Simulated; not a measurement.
Species: Am II. Configuration: [Rn] 5f7 7s1.

Method: Dirac Kohn-Sham, LDA (Slater exchange, VWN5 correlation), spin-unpolarised, spherical densities, finite nucleus; open shells fill j = l - 1/2 first; Fermi nuclear charge, rms radius 5.9048 fm; computed with a radial shooting solver on a logarithmic mesh with Libxc functionals.

Energy parts (eV):
part                       energy
total                  -829428.96
kinetic                1032050.90
electron-nucleus      -2155802.42
Hartree                 307736.26
exchange-correlation    -13413.69

Orbitals (lengths in bohr, moments of r in powers of bohr; <r^-3> diverges for s and p1/2):
[
 {"orbital": "1s1/2", "occ.": "2", "eigenvalue (eV)": "-124992.2", "<1/r>": "129.7", "<r^-3>": "-"},
 {"orbital": "2s1/2", "occ.": "2", "eigenvalue (eV)": "-23638.83", "<1/r>": "33.04", "<r^-3>": "-"},
 {"orbital": "2p1/2", "occ.": "2", "eigenvalue (eV)": "-22855.59", "<1/r>": "33.06", "<r^-3>": "-"},
 {"orbital": "2p3/2", "occ.": "4", "eigenvalue (eV)": "-18366.14", "<1/r>": "23.65", "<r^-3>": "39710"},
 {"orbital": "3s1/2", "occ.": "2", "eigenvalue (eV)": "-6031.687", "<1/r>": "11.98", "<r^-3>": "-"},
 {"orbital": "3p1/2", "occ.": "2", "eigenvalue (eV)": "-5667.110", "<1/r>": "11.91", "<r^-3>": "-"},
 {"orbital": "3p3/2", "occ.": "4", "eigenvalue (eV)": "-4624.149", "<1/r>": "9.412", "<r^-3>": "9985"},
 {"orbital": "3d3/2", "occ.": "4", "eigenvalue (eV)": "-4039.615", "<1/r>": "9.319", "<r^-3>": "1784"},
 {"orbital": "3d5/2", "occ.": "6", "eigenvalue (eV)": "-3831.651", "<1/r>": "8.833", "<r^-3>": "1347"},
 {"orbital": "4s1/2", "occ.": "2", "eigenvalue (eV)": "-1567.584", "<1/r>": "5.144", "<r^-3>": "-"},
 {"orbital": "4p1/2", "occ.": "2", "eigenvalue (eV)": "-1400.311", "<1/r>": "5.041", "<r^-3>": "-"},
 {"orbital": "4p3/2", "occ.": "4", "eigenvalue (eV)": "-1123.732", "<1/r>": "4.180", "<r^-3>": "2681"},
 {"orbital": "4d3/2", "occ.": "4", "eigenvalue (eV)": "-855.6387", "<1/r>": "4.006", "<r^-3>": "453.0"},
 {"orbital": "4d5/2", "occ.": "6", "eigenvalue (eV)": "-805.2856", "<1/r>": "3.834", "<r^-3>": "332.2"},
 {"orbital": "4f5/2", "occ.": "6", "eigenvalue (eV)": "-452.0221", "<1/r>": "3.581", "<r^-3>": "83.73"},
 {"orbital": "4f7/2", "occ.": "8", "eigenvalue (eV)": "-438.5360", "<1/r>": "3.517", "<r^-3>": "78.02"},
 {"orbital": "5s1/2", "occ.": "2", "eigenvalue (eV)": "-356.4769", "<1/r>": "2.311", "<r^-3>": "-"},
 {"orbital": "5p1/2", "occ.": "2", "eigenvalue (eV)": "-289.5268", "<1/r>": "2.201", "<r^-3>": "-"},
 {"orbital": "5p3/2", "occ.": "4", "eigenvalue (eV)": "-221.1090", "<1/r>": "1.875", "<r^-3>": "659.8"},
 {"orbital": "5d3/2", "occ.": "4", "eigenvalue (eV)": "-122.5573", "<1/r>": "1.653", "<r^-3>": "93.30"},
 {"orbital": "5d5/2", "occ.": "6", "eigenvalue (eV)": "-112.3891", "<1/r>": "1.586", "<r^-3>": "67.24"},
 {"orbital": "6s1/2", "occ.": "2", "eigenvalue (eV)": "-56.7867", "<1/r>": "0.9623", "<r^-3>": "-"},
 {"orbital": "6p1/2", "occ.": "2", "eigenvalue (eV)": "-37.3897", "<1/r>": "0.8490", "<r^-3>": "-"},
 {"orbital": "6p3/2", "occ.": "4", "eigenvalue (eV)": "-26.7644", "<1/r>": "0.7077", "<r^-3>": "95.95"},
 {"orbital": "7s1/2", "occ.": "1", "eigenvalue (eV)": "-9.2910", "<1/r>": "0.3393", "<r^-3>": "-"},
 {"orbital": "5f5/2", "occ.": "6", "eigenvalue (eV)": "-9.2647", "<1/r>": "1.023", "<r^-3>": "7.600"},
 {"orbital": "5f7/2", "occ.": "1", "eigenvalue (eV)": "-8.1161", "<1/r>": "0.9870", "<r^-3>": "6.774"},
 {"orbital": "6d3/2", "occ.": "0", "eigenvalue (eV)": "-7.3156", "<1/r>": "0.4330", "<r^-3>": "5.358"},
 {"orbital": "6d5/2", "occ.": "0", "eigenvalue (eV)": "-6.7586", "<1/r>": "0.4073", "<r^-3>": "3.580"},
 {"orbital": "7p1/2", "occ.": "0", "eigenvalue (eV)": "-5.9852", "<1/r>": "0.2737", "<r^-3>": "-"},
 {"orbital": "7p3/2", "occ.": "0", "eigenvalue (eV)": "-4.9698", "<1/r>": "0.2395", "<r^-3>": "9.803"},
 {"orbital": "6f5/2", "occ.": "0", "eigenvalue (eV)": "-1.0712", "<1/r>": "0.1021", "<r^-3>": "0.03177"},
 {"orbital": "6f7/2", "occ.": "0", "eigenvalue (eV)": "-1.0661", "<1/r>": "0.1016", "<r^-3>": "0.03566"}
]

The highest occupied level is 5f7/2 at -8.116 eV. For comparison, the ionisation energy in NIST's Atomic Spectra Database is 11.7 eV (semi-empirical). In exact Kohn-Sham theory the highest level is minus the ionisation energy, but local and semilocal functionals leave it too shallow, through self-interaction and a potential that decays too fast; potentials with the right tail come closer. The electron density at the nucleus is 7.848e+06 e/bohr^3. The density falls to 0.001 e/bohr^3 at r = 4.53 bohr.

Beside tabulated values, note that spin-unpolarised runs miss the spin-polarisation part of the exchange energy of open shells.

The run behind this took 0.33 s of wall time on one thread (processor not recorded).
